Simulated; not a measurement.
An input meant for Pb₂O₅H₆, a hydroxylated oxide cluster (charge 0, singlet; atoms displaced at random, 0.03 Å in each coordinate).

```yaml
crystal:
  periodic: [true, true, true]
  atoms:
    - {symbol: Pb, position_ang: [1.053119, 0.279783, -1.382227]}
    - {symbol: Pb, position_ang: [-0.528701, -1.077013, 1.211714]}
    - {symbol: O, position_ang: [-2.793179, -0.204152, 0.333509]}
    - {symbol: O, position_ang: [-0.810998, -1.434549, -0.914209]}
    - {symbol: O, position_ang: [1.626345, -1.112576, 0.411077]}
    - {symbol: O, position_ang: [-0.430425, 0.987612, 0.364559]}
    - {symbol: O, position_ang: [2.144593, 1.531343, 0.101362]}
    - {symbol: H, position_ang: [-2.518937, -0.675687, -0.463686]}
    - {symbol: H, position_ang: [-2.379403, 0.636257, 0.255830]}
    - {symbol: H, position_ang: [-0.582766, -2.400716, -1.246744]}
    - {symbol: H, position_ang: [2.214610, -0.367176, 0.827548]}
    - {symbol: H, position_ang: [0.265409, 1.494174, 0.632359]}
    - {symbol: H, position_ang: [2.625724, 2.275674, -0.200599]}
basis:
  gaussian: {orbitals: def2-SVP}
hamiltonian: {xc: {name: PBE}, dispersion: d3bj, pseudopotentials: {relativity: none}}
accuracy: high
output: {forces: true}
```

```sh
$ dft run in.yaml --threads 4 --pin off --events-out ev --progress --plain --max-ram 8704MiB
```

It prints (some lines left out):

```
Error: YAML parse error: error: line 2 column 3: crystal: missing field `lattice` (a structure is typed as `lattice` and `atoms`, a molecule's as `atoms` in Å alone, or read from a run's directory, `checkpoint`)
 --> <input>:2:3
1 | crystal:
2 |   periodic: [true, true, true]
3 |   atoms:
4 |     - {symbol: Pb, position_ang: [1.053119, 0.279783, -1.382227]}
```

(1) What is wrong with this run?

## Answers

(1) The species is marked periodic without a cell. The program refused the input.

Run time: the run behind this (13 atoms in its input) lasted 0.05 s of wall time on 4 threads of Arm Neoverse V2. The host was shared, so the time is rough. The program was a development build.
